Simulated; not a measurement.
Values are calculated unless marked as measured or tabulated.
Orbital eigenvalues (eV) of the rutherfordium ion Rf2+, [Rn] 5f14 7s2, of relativity; Dirac values are averaged over j with weights 2j + 1. Spin-unpolarised spherical Kohn-Sham, BLYP, point nucleus unless stated (finite: rms radius 5.9532 fm), a radial shooting solver on a logarithmic mesh with Libxc functionals. A level marked "c x" has the speed of light scaled by that factor.

shell  non-rel.
3d      -5112.1
4s      -1638.4
4p      -1479.5
4d      -1181.2
4f      -762.56
5s      -379.39
5p      -312.96
5d      -193.96
6s      -68.043
5f      -49.367
6p      -48.954
7s      -17.192

Give the values at the level "Dirac, c x 10".

Answer. 
shell  Dirac, c x 10  change of magnitude (%)
3d           -5112.1                    0.00
4s           -1642.4                    +0.24
4p           -1481.1                    +0.11
4d           -1181.2                    0.00
4f           -762.02                    -0.07
5s           -380.45                    +0.28
5p           -313.36                    +0.13
5d           -193.91                    -0.03
6s           -68.203                    +0.24
5f           -49.238                    -0.26
6p           -48.982                    +0.06
7s           -17.212                    +0.11

Of two timed runs behind this, the shorter took 0.17 s of wall time and the longer 0.23 s, on one thread (processor not recorded).
